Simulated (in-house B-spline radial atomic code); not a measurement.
Whole-atom quantities along the 51-electron series, configuration 1s2 2s2 2p6 3s2 3p6 3d10 4s2 4p6 4d10 4f5/2(5). Breit and QED terms are first order and not part of the total energy; the density at the nucleus is averaged over the nuclear charge. Computed with a radial B-spline atomic code at the basis-set limit: Dirac-Hartree-Fock, jj configuration that fills j = l - 1/2 first, finite nuclei.

| ion | Z | E/Z² (Eh) | Σ<r²> (bohr²) | n(0)/Z³ (bohr⁻³) | Lamb diamagnetic shielding (ppm) | repulsion over attraction | Breit energy (eV) | self-energy (eV) | vacuum polarisation (eV) |
| --- | --- | --- | --- | --- | --- | --- | --- | --- | --- |
| Pt27+ | 78 | -2.9748 | 5.357 | 3.7821 | 9967.88 | 0.11335 | 549.87 | 467.37 | -89.25 |
| Au28+ | 79 | -2.9908 | 5.1335 | 3.9425 | 10156.8 | 0.11194 | 574.81 | 491.43 | -95.228 |
| Hg29+ | 80 | -3.0068 | 4.9239 | 4.1064 | 10348 | 0.11054 | 600.57 | 516.56 | -101.57 |
| Tl30+ | 81 | -3.0226 | 4.7269 | 4.2847 | 10541.7 | 0.10916 | 627.2 | 542.8 | -108.32 |
| Pb31+ | 82 | -3.0385 | 4.5416 | 4.468 | 10737.8 | 0.1078 | 654.69 | 570.2 | -115.48 |
| Bi32+ | 83 | -3.0543 | 4.367 | 4.6634 | 10936.6 | 0.10645 | 683.09 | 598.81 | -123.09 |
| Po33+ | 84 | -3.0701 | 4.2022 | 4.8611 | 11138.1 | 0.10511 | 712.4 | 628.67 | -131.16 |
| At34+ | 85 | -3.086 | 4.0465 | 5.0975 | 11342.7 | 0.10379 | 742.68 | 659.84 | -139.8 |
| Rn35+ | 86 | -3.1017 | 3.8992 | 5.2684 | 11549.6 | 0.10249 | 773.89 | 692.35 | -148.81 |
| Fr36+ | 87 | -3.1176 | 3.7596 | 5.5167 | 11760.1 | 0.1012 | 806.13 | 726.3 | -158.54 |
| Ra37+ | 88 | -3.1334 | 3.6274 | 5.7686 | 11973.8 | 0.099923 | 839.39 | 761.77 | -168.85 |
| Ac38+ | 89 | -3.1494 | 3.5018 | 6.078 | 12191.3 | 0.098656 | 873.74 | 798.83 | -179.94 |
| Th39+ | 90 | -3.1653 | 3.3825 | 6.3099 | 12411.4 | 0.097409 | 909.11 | 837.52 | -191.49 |
| Pa40+ | 91 | -3.1813 | 3.269 | 6.6787 | 12636.5 | 0.096165 | 945.68 | 877.99 | -204.1 |
| U41+ | 92 | -3.1973 | 3.161 | 6.9096 | 12863.9 | 0.094945 | 983.29 | 920.26 | -217.09 |
| Np42+ | 93 | -3.2135 | 3.058 | 7.3447 | 13097.2 | 0.093722 | 1022.22 | 964.54 | -231.48 |
| Pu43+ | 94 | -3.2296 | 2.9598 | 7.6071 | 13332.8 | 0.092525 | 1062.23 | 1010.83 | -246.2 |
| Am44+ | 95 | -3.2459 | 2.8662 | 7.9957 | 13573.9 | 0.091331 | 1103.57 | 1059.28 | -262.22 |
| Cm45+ | 96 | -3.2624 | 2.7766 | 8.4991 | 13820.7 | 0.090139 | 1146.29 | 1109.97 | -279.61 |
| Bk46+ | 97 | -3.279 | 2.6911 | 8.9562 | 14071.7 | 0.088963 | 1190.29 | 1162.93 | -297.91 |
| Cf47+ | 98 | -3.2957 | 2.6092 | 9.4141 | 14327.6 | 0.087798 | 1235.66 | 1218.25 | -317.33 |
| Es48+ | 99 | -3.3125 | 2.5309 | 9.9249 | 14589.2 | 0.08664 | 1282.48 | 1276.06 | -338.16 |
| Fm49+ | 100 | -3.3295 | 2.4558 | 10.436 | 14856.2 | 0.085492 | 1330.74 | 1336.52 | -360.27 |
| Md50+ | 101 | -3.3466 | 2.3838 | 11.016 | 15129.6 | 0.084349 | 1380.58 | 1399.82 | -384.03 |
| No51+ | 102 | -3.364 | 2.3148 | 11.635 | 15409.4 | 0.083213 | 1432 | 1466.13 | -409.45 |
| Lr52+ | 103 | -3.3814 | 2.2486 | 12.235 | 15695.1 | 0.082088 | 1485.01 | 1535.65 | -436.35 |

Task: With what power of Z does the column «vacuum polarisation (eV)» change over this range?

Result: A fit of the logarithm of its size against log Z from Z = 78 to 103 has slope 5.70.

Run times: 26 timed runs behind this needed 0.44 to 1.4 s of wall time each (median 0.69 s), on one thread (processor not recorded).
